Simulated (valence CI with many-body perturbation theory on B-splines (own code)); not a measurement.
# Missing levels of Th LIX

Method: configuration interaction combined with many-body perturbation theory (CI+MBPT): four valence electrons over a frozen Dirac-Fock core [Ar] 3d10, a basis of 11 s, 11 p, 10 d, 8 f, 5 g, 2 h functions for each j, with the one-electron correlation potential Σ1, the two-electron term Σ2, the three-electron term Σ3, Breit, model QED; selected CI, second order for the rest, scaled by the run's own slope (own B-spline code, finite nucleus).

No measured spectrum was set against this ion. As an estimate, large intervals hold to a few tenths of a per cent, small ones and those within an open d or f shell to about a per cent. Among the levels kept, up to 430 cm⁻¹ of a level comes from second order outside the variational space, and about a tenth of that is noise between levels of different J, which matters for small intervals.

| Level | E (eV) |
| --- | --- |
| (4s^2 4p1/2^2) J=0 | 0.00 |
| (4s^2 4p1/2 4p3/2) J=1 | 270.42 |
| (4s^2 4p1/2 4p3/2) J=2 | 276.02 |
| (4s 4p1/2^2 4p3/2) J=2 | ? |
| (4s 4p1/2^2 4p3/2) J=1 | 430.23 |
| (4s^2 4p1/2 4d3/2) J=2 | 481.00 |
| (4s^2 4p1/2 4d3/2) J=1 | ? |
| (4s^2 4p1/2 4d5/2) J=2 | 550.77 |
| (4s^2 4p3/2^2) J=2 | ? |
| (4s^2 4p1/2 4d5/2) J=3 | 552.06 |
| (4s^2 4p3/2^2) J=0 | 562.94 |
| (4s 4p1/2^2 4d3/2) J=1 | 623.25 |
| (4s 4p1/2^2 4d3/2) J=2 | 628.48 |
| (4s 4p1/2 4p3/2^2) J=2 [a] | ? |
| (4s 4p1/2 4p3/2^2) J=3 | 687.83 |
| (4s 4p1/2^2 4d5/2) J=3 | ? |
| (4s 4p1/2 4p3/2^2) J=0 | 695.37 |
| (4s 4p1/2^2 4d5/2) J=2 | 700.16 |
| (4s 4p1/2 4p3/2^2) J=1 [a] | 705.66 |
| (4s 4p1/2 4p3/2^2) J=2 [b] | ? |

Levels are named by their leading jj configuration (3d3/2^4 stands for four electrons in 3d with j = 3/2), which in mixed levels can hold well under half, so a name can repeat and another be missing. Letters in brackets count levels of one name in rising energy.

Task: The levels stand in rising order. What does the calculation give for the missing energies?

Result: (4s 4p1/2^2 4p3/2) J=2 411.05; (4s^2 4p1/2 4d3/2) J=1 506.31; (4s^2 4p3/2^2) J=2 550.79; (4s 4p1/2 4p3/2^2) J=2 [a] 675.80; (4s 4p1/2^2 4d5/2) J=3 689.49; (4s 4p1/2 4p3/2^2) J=2 [b] 707.48.

Cost: a run of the calculation behind this took 2.7 min of wall time on one thread of Arm Neoverse V2. The host was shared with other jobs, which can slow a run.
